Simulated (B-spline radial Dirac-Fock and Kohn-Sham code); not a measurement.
## Characteristic X-ray lines: Mt⁷⁴⁺

System: Mt⁷⁴⁺ in the configuration [Ar] 3d10 4s2 4p5 (predicted ground configuration).

Calculated with a radial atomic solver, using multi-electron Dirac-Fock with separately optimised hole states, Breit and Lamb-shift corrections added in first order. A line energy is the difference of two single-hole energies; the list is a selection of electric-dipole transitions between resolved j subshells. Correlation and solid-state effects are left out.

| line | energy (eV) | wavelength (Å) |
| --- | --- | --- |
| Kβ3 (K-M2) | 168476.2 | 0.073592 |
| Kα2 (K-L2) | 142633.2 | 0.086925 |
| Lγ5 (L2-N1) | 32852.2 | 0.37740 |
| Lβ1 (L2-M4) | 28843.3 | 0.42985 |
| Lβ4 (L1-M2) | 26893.4 | 0.46102 |
| Lη (L2-M1) | 25370.2 | 0.48870 |
